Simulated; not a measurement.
All-electron atom: Cs3+ in [Kr] 4d10 5s1.5 5p4 5d0.5 (fractional occupations, a model configuration).

Calculated with a radial shooting solver on a logarithmic mesh with Libxc functionals: scalar-relativistic Kohn-Sham, SCAN, spin-polarised, spherical densities, finite nucleus; open shells are filled with parallel spins first (spin-orbit coupling, left out, can overturn this in heavy ions); meta-GGA in the generalised Kohn-Sham scheme; Fermi nuclear charge, rms radius 4.8041 fm.

Energy parts (hartree):
| part | energy |
|---|---|
| total | -7785.3017 |
| kinetic | 8202.6814 |
| electron-nucleus | -18778.6915 |
| Hartree | 2982.8508 |
| exchange-correlation | -192.1423 |

Orbitals (lengths in bohr, moments of r in powers of bohr; r(max) is where P^2 peaks; r(90%) holds 90 % of the orbital's charge):
| orbital | occ. | eigenvalue (hartree) | <r> | r(90%) | r(max) | <r^4> |
|---|---|---|---|---|---|---|
| 1s up | 1 | -1318.963 | 0.02611 | 0.0470 | 0.01678 | 2.249e-06 |
| 1s down | 1 | -1318.956 | 0.02611 | 0.0470 | 0.01678 | 2.249e-06 |
| 2s up | 1 | -208.5771 | 0.1121 | 0.173 | 0.09477 | 0.0003776 |
| 2s down | 1 | -208.5730 | 0.1121 | 0.173 | 0.09477 | 0.0003776 |
| 2p up | 3 | -187.0847 | 0.09821 | 0.160 | 0.07621 | 0.0002748 |
| 2p down | 3 | -187.0786 | 0.09821 | 0.160 | 0.07621 | 0.0002748 |
| 3s up | 1 | -44.58114 | 0.2983 | 0.438 | 0.2720 | 0.01572 |
| 3s down | 1 | -44.57665 | 0.2983 | 0.438 | 0.2720 | 0.01571 |
| 3p up | 3 | -37.60816 | 0.2966 | 0.445 | 0.2663 | 0.01653 |
| 3p down | 3 | -37.60195 | 0.2966 | 0.445 | 0.2663 | 0.01652 |
| 3d up | 5 | -27.40373 | 0.2736 | 0.429 | 0.2207 | 0.01420 |
| 3d down | 5 | -27.39631 | 0.2735 | 0.428 | 0.2207 | 0.01419 |
| 4s up | 1 | -9.45892 | 0.6945 | 0.998 | 0.6426 | 0.4326 |
| 4s down | 1 | -9.44469 | 0.6949 | 0.998 | 0.6433 | 0.4319 |
| 4p up | 3 | -7.21452 | 0.7388 | 1.08 | 0.6726 | 0.5817 |
| 4p down | 3 | -7.20094 | 0.7385 | 1.07 | 0.6733 | 0.5765 |
| 4d up | 5 | -3.94241 | 0.8351 | 1.26 | 0.7196 | 1.098 |
| 4d down | 5 | -3.92137 | 0.8309 | 1.25 | 0.7200 | 1.059 |
| 5s up | 1 | -2.11329 | 1.673 | 2.39 | 1.524 | 14.06 |
| 5s down | 0.5 | -1.98010 | 1.665 | 2.38 | 1.511 | 14.03 |
| 5p up | 3 | -1.55819 | 1.894 | 2.72 | 1.704 | 23.65 |
| 5p down | 1 | -1.43203 | 1.911 | 2.76 | 1.700 | 25.00 |
| 5d up | 0.5 | -0.82427 | 2.518 | 3.70 | 2.197 | 79.54 |

The highest occupied level is 5d up at -22.430 eV. The density falls to 0.001 e/bohr^3 at r = 3.73 bohr.

Empty levels of this run are not shown, since the potential may be unsettled where no density lies.

The run behind this took 0.37 s of wall time on one thread (processor not recorded).
